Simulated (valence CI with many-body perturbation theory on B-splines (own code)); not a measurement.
## Bh⁷⁵⁺: E2, M1 decay

Method: relativistic CI+MBPT: four valence electrons over a frozen Dirac-Fock core [Ar] 3d10, a basis of 11 s, 11 p, 9 d, 7 f, 5 g, 2 h, 1 i functions for each j, with the one-electron correlation potential Σ1, the two-electron term Σ2, the three-electron term Σ3, Breit, model QED; selected CI, second order for the rest (own B-spline code, finite nucleus).

The last digits are not significant, and no measured levels were compared; by estimate large intervals hold to a few tenths of a per cent, small ones and those within an open d or f shell to about a per cent.

Lines 1 to 12 of 12 in falling wavelength, among levels below 2152.2 eV, chosen from the decays that carry over 1 % of a level's rate. Wavelengths and rates use the calculated energies. Electric multipoles are in the length gauge, E1 and E2 with the static RPA response of the core. S is in atomic units (e²a₀⁴ for E2 and M2, e²a₀⁶ for E3), for M1 in squared Bohr magnetons. Weak lines are less certain than strong ones. Lines between different terms over intervals too small for the method are left out, as are lines whose strength nearly cancels.

Levels are named by their leading jj configuration (3d3/2^4 stands for four electrons in 3d with j = 3/2), which in mixed levels can hold well under half, so a name can repeat and another be missing. Letters in brackets count levels of one name in rising energy.

| λ vac (nm) | Upper | Lower | Type | A (s⁻¹) | S (a.u.) |
| --- | --- | --- | --- | --- | --- |
| 1.797 | (4s 4p1/2 4p3/2 4d5/2) J=4 [a] | (4s 4p1/2^2 4d5/2) J=3 | M1 | 1.64e+09 | 3.17e+00 |
| 1.740 | (4s^2 4p3/2 4d5/2) J=4 | (4s^2 4p1/2 4d5/2) J=3 | M1 | 1.59e+09 | 2.79e+00 |
| 1.740 | (4s^2 4p3/2 4d5/2) J=4 | (4s^2 4p1/2 4d5/2) J=3 | E2 | 1.77e+08 | 2.27e-03 |
| 1.735 | (4s^2 4p3/2 4d5/2) J=4 | (4s^2 4p1/2 4d5/2) J=2 | E2 | 3.23e+08 | 4.08e-03 |
| 1.719 | (4s^2 4p1/2 4p3/2) J=1 | (4s^2 4p1/2^2) J=0 | M1 | 2.08e+09 | 1.17e+00 |
| 1.703 | (4s^2 4p1/2 4p3/2) J=2 | (4s^2 4p1/2^2) J=0 | E2 | 4.41e+08 | 2.82e-03 |
| 1.670 | (4s^2 4p3/2^2) J=0 | (4s^2 4p1/2 4p3/2) J=2 | E2 | 1.21e+09 | 1.40e-03 |
| 1.655 | (4s^2 4p3/2^2) J=0 | (4s^2 4p1/2 4p3/2) J=1 | M1 | 3.36e+09 | 5.64e-01 |
| 1.040 | (4s 4p1/2 4p3/2 4d3/2) J=4 | (4s^2 4p1/2 4p3/2) J=2 | E2 | 4.56e+09 | 4.46e-03 |
| 1.032 | (4s 4p1/2^2 4d3/2) J=2 | (4s^2 4p1/2^2) J=0 | E2 | 5.33e+09 | 2.79e-03 |
| 0.8566 | (4s^2 4p1/2 4f5/2) J=2 | (4s^2 4p1/2^2) J=0 | E2 | 1.19e+10 | 2.46e-03 |
| 0.8498 | (4s^2 4p3/2^2) J=2 | (4s^2 4p1/2^2) J=0 | E2 | 5.30e+09 | 1.05e-03 |

The run behind this took 5.2 min of wall time on one thread of Intel Xeon Platinum 8488C (Sapphire Rapids). The host was shared, so the time is rough.
